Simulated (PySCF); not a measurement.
Magnetic shielding above rings: a mixed set.

Definitions: NICS(0) = −σiso at the ring centroid; NICS(1) = −σiso and NICS(1)zz = −σzz at ±1 Å along the ring normal z. Level: GIAO PBE0/pcSseg-1 (PySCF, non-relativistic, gas phase) on the GFN2-xTB geometries, one conformer each. Atom numbers follow the mapped SMILES.

Question: Order these rings by mean NICS(1)zz, lowest (most negative) first (ppm).
A. ring C5–C6–C7–C8–S9 in `[CH:1]#[C:2][Si@@H:3]([F:4])[c:5]1[cH:6][cH:7][cH:8][s:9]1`
B. ring C1–C2–C3–C4–C8–C9 in `[cH:1]1[cH:2][cH:3][c:4]2[p:5][cH:6][o:7][c:8]2[cH:9]1`
C. ring C2–C3–C4–C5–N7 in `[O:1]=[C:2]1[CH2:3][CH2:4][C:5](=[O:6])[NH:7]1`
D. ring C2–C3–C4–O5–N6 in `[CH3:1][c:2]1[cH:3][cH:4][o:5][n:6]1`
E. ring C5–O6–C7–C8–C9 in `[NH2:1][CH2:2][c:3]1[cH:4][c:5]2[o:6][cH:7][cH:8][c:9]2[s:10]1`
F. ring C6–C7–C8–S9 in `[N:1]#[C:2][CH2:3][C:4]#[C:5][C@@H:6]1[CH2:7][CH2:8][S@@:9]1=[O:10]`

Answer: B (-30.4), A (-28.6), D (-27.6), E (-23.9), C (-3.0), F (7.1).

| SMILES | ring | NICS(0) | NICS(1) | NICS(1)zz | HOMA | rms pucker (Å) | ring atoms with four or more neighbours |
| --- | --- | --- | --- | --- | --- | --- | --- |
| c1ccc2pcoc2c1 | 6-membered carbocycle; formal bonds all aromatic | -10.2 | -12.1 | -30.4 | 0.97 | 0.00 | 0 |
| C#C[Si@@H](F)c1cccs1 | 5-membered ring with S; formal bonds all aromatic | -12.9 | -11.9 | -28.6 | 0.81 | 0.00 | 0 |
| Cc1ccon1 | 5-membered ring with N and O; formal bonds all aromatic | -11.6 | -11.1 | -27.6 | 0.60 | 0.00 | 0 |
| NCc1cc2occc2s1 | 5-membered ring with O; formal bonds all aromatic | -11.3 | -9.7 | -23.9 | 0.48 | 0.00 | 0 |
| O=C1CCC(=O)N1 | 5-membered ring with N; formal bonds all single | -1.6 | -2.5 | -3.0 | – | 0.00 | 2 |
| N#CCC#C[C@@H]1CC[S@@]1=O | 4-membered ring with S; formal bonds all single | 4.2 | 0.8 | 7.1 | – | 0.12 | 3 |

NICS(0) gives another order. The isotropic NICS(1) gives the same order. Over the 4 rings with a HOMA value its correlation coefficient with NICS(1)zz is -0.94. HOMA uses Krygowski's 1993 parameters; it is left out where a ring has a four-coordinate atom, a triple bond, no multiple bond or a kind of bond without parameters. NICS(1) and NICS(1)zz are means over the two faces.

Cost: 6 timed runs behind this (PBE0/pcSseg-1 NMR shielding; inputs of 11 to 17 atoms) took 7.1 s to 1.8 min of wall time each (median 30 s), on one thread of Arm Neoverse V2 or Intel Xeon 6975P-C (where recorded). Some hosts were shared with other jobs.
